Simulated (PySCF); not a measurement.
**Stationary points of ISCl₃**

Level of theory: PySCF, PBE0, basis I def2-SVP with ECP28, S def2-SVP, Cl def2-SVP (scalar-relativistic core potentials, no spin–orbit coupling, density fitting).

Relaxations began from a few typed shapes. The search is not exhaustive: other isomers or separated fragments can lie lower, and high-lying points may rest on an excited occupation.

```json
{"spin": "singlet", "group": "Cs", "bonds": "I–Cl 2.430 Å, I–Cl 2.479 Å (×2), I–S 2.215 Å", "angles": "Cl–I–Cl 88.1° (×2), Cl–I–Cl 167.1°, Cl–I–S 96.4° (×2), Cl–I–S 111.1°", "imaginary modes (cm⁻¹)": "none", "ΔE (kJ/mol)": "0.0", "ΔE with ZPE (kJ/mol)": "0.0"}
{"spin": "singlet", "group": "Cs", "bonds": "I–Cl 2.502 Å (×2), I–Cl 2.509 Å, I–S 2.203 Å", "angles": "Cl–I–Cl 112.0°, Cl–I–Cl 120.1° (×2), Cl–I–S 98.6°, Cl–I–S 99.8° (×2)", "imaginary modes (cm⁻¹)": "40i", "ΔE (kJ/mol)": "22.4", "ΔE with ZPE (kJ/mol)": "–"}
{"spin": "singlet", "group": "C2v", "bonds": "I–Cl 2.478 Å (×2), I–Cl 2.571 Å, I–S 2.310 Å", "angles": "Cl–I–Cl 87.1° (×2), Cl–I–Cl 174.2°, Cl–I–S 92.9° (×2), Cl–I–S 180.0°", "imaginary modes (cm⁻¹)": "208i, 13i", "ΔE (kJ/mol)": "98.3", "ΔE with ZPE (kJ/mol)": "–"}
```

The lowest minimum found is the singlet Cs: I–Cl 2.430 Å, I–Cl 2.479 Å (×2), I–S 2.215 Å; Cl–I–Cl 88.1° (×2), Cl–I–Cl 167.1°, Cl–I–S 96.4° (×2), Cl–I–S 111.1°.

Counting electrons, iodine keeps 2 of its valence electrons outside its bonds, so the VSEPR class is AX4E1 and the expected shape is see-saw; with unlike ligands the computed point group is Cs.

Cost: 3 timed runs behind this (inputs of 5 atoms) took 44 to 53 s of wall time each, on 4 threads (processor not recorded).
